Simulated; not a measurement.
Computed with an electronic-structure code on PBE0-D4/def2-TZVP structures; ΔE is electronic, products minus reactants. CBS: MP2 limit from def2 TZ/QZ plus the TZ coupled-cluster correction, frozen cores. This one scheme is used for every species. Functionals use def2-TZVPP. B3LYP here is the variant with VWN-RPA as its local correlation; programs differ in this. Scalar relativity is left out up to krypton. One conformer a species, not always the lowest.

Consider the formal hydrolysis of a C–S bond: `[CH3][Zn][CH2]S` + H₂O → `[CH3][Zn][CH2]O` + H₂S.

Is it downhill or uphill in electronic energy at CCSD(T)/CBS, and by how much? (An estimate is asked.)

The program gave: Uphill: ΔE = +17.6 kcal/mol.

What do these levels give: B3LYP-D4, B2PLYP, r2SCAN, PBE0, MP2/CBS(def2), CCSD/CBS(def2)? (Estimate.)

The program gave: B3LYP-D4 14.5, B2PLYP 15.0, r2SCAN 15.3, PBE0 15.5, MP2/CBS(def2) 19.9, CCSD/CBS(def2) 17.2 kcal/mol.

Largest T1 diagnostic among the species: 0.013.

The D4 term adds +1.3 kcal/mol with B3LYP and +0.7 kcal/mol with PBE0; it sums over pairs of atoms, weighted by their polarisabilities, and B3LYP, whose exchange is more repulsive, gets the larger term. In def2-TZVPP, CCSD(T) changes the Hartree–Fock value by +1.9 kcal/mol (the triples alone add +0.4 kcal/mol) and MP2 by +4.2 kcal/mol. From PBE to PBE0 (25 % exact exchange), in def2-TZVPP and without D4, ΔE moves by +1.2 kcal/mol.

Wall-clock times of runs on species here (3 to 10 atoms): CCSD(T)/def2-TZVPP single point (2 runs), 0.3 s each on 2 threads; PBE0-D4/def2-TZVP relaxation (4 runs), 0.6 to 22 s each on 2 to 4 threads. They ran on AMD EPYC 7B13 or Arm Neoverse V1 (where recorded). Some hosts were shared, and the program was a development build.
